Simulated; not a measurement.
Reaction (substitution at a C–N bond): `N=C(N)F` + `N[SiH2]S` → `N=C(F)S[SiH2]N` + NH₃

Program: an electronic-structure code. Geometries: PBE0-D4/def2-TZVP. ΔE: electronic, gas phase. CBS: MP2 limit from def2 TZ/QZ plus the TZ coupled-cluster correction, frozen cores. This one scheme is used for every species. DFT in def2-TZVPP. One conformer a species, not always the lowest.

`N=C(N)F`:

```xyz
7

N     1.117   -0.175   -0.811
C     0.288   -0.011    0.113
N    -1.057   -0.147    0.013
F     0.623    0.293    1.384
H     2.070   -0.084   -0.479
H    -1.419   -0.191   -0.923
H    -1.622    0.316    0.702
```

`N[SiH2]S`:

Z-matrix (Å, degrees):
```
Si
S 1 2.151
N 1 1.706 2 111.5
H 1 1.484 2 111.6 3 -117.8
H 1 1.485 2 105.8 3 122.4
H 2 1.343 1 94.3 3 -148.1
H 3 1.006 1 122.1 2 53.2
H 3 1.006 1 120.4 2 -98.6
```

`N=C(F)S[SiH2]N`:

Z-matrix (Å, degrees):
```
Si
S 1 2.178
N 1 1.704 2 108.3
H 1 1.479 2 108.8 3 -118.4
H 1 1.479 2 108.7 3 118.5
C 2 1.746 1 101.4 3 -179.8
H 3 1.007 1 121.2 2 75.0
H 3 1.007 1 121.1 2 -75.4
F 6 1.358 2 112.9 1 -0.3
N 6 1.244 2 124.1 1 179.7
H 10 1.017 6 112.0 2 180.0
```

NH₃:

Cartesian coordinates in Å:
```
N 0.207 -0.191 -0.014
H -0.702 -0.626 0.092
H 0.328 0.438 0.770
H 0.167 0.380 -0.849
```

CCSD(T)/CBS gives +7.4 kcal/mol.

Q: Another level gave +8.4 kcal/mol. Which?
A. BLYP-D4/def2-TZVPP
B. r2SCANh/def2-TZVPP
C. revPBE/def2-TZVPP
D. BHLYP/def2-TZVPP

A: C. revPBE 8.4, r2SCANh 9.8, BHLYP 11.9, BLYP-D4 6.6 kcal/mol.

Largest T1 diagnostic among the species: 0.013.

The D4 term adds −1.6 kcal/mol with B3LYP and −0.9 kcal/mol with PBE0; it sums over pairs of atoms, weighted by their polarisabilities, and B3LYP, whose exchange is more repulsive, gets the larger term. From PBE to PBE0 (25 % exact exchange), in def2-TZVPP and without D4, ΔE moves by +1.9 kcal/mol. In def2-TZVPP, CCSD(T) changes the Hartree–Fock value by −6.5 kcal/mol (the triples alone add −1.3 kcal/mol) and MP2 changes it by −6.9 kcal/mol.

B3LYP here is the variant with VWN-RPA as its local correlation; programs differ in this.

CCSD(T)/CBS has its own doubt, a few kJ/mol and more with outer-core shells, so smaller differences from it don't rank the levels.

Wall times of runs on species here (4 to 11 atoms): BLYP-D4/def2-TZVPP single point (4 runs), 0.46 to 4.3 s each; PBE0-D4/def2-TZVPP single point (4 runs), 0.46 to 5.5 s each; CCSD(T)/def2-TZVPP single point (4 runs), 1.6 s to 6.7 min each; PBE0-D4/def2-TZVP relaxation (4 runs), 2.4 to 74 s each; PBE0-D4/def2-TZVP vibrational analysis (4 runs), 7.5 s to 6.3 min each. They ran on 2 to 4 threads of various AMD EPYC and Arm Neoverse processors. The hosts were shared, and the program was a development build.
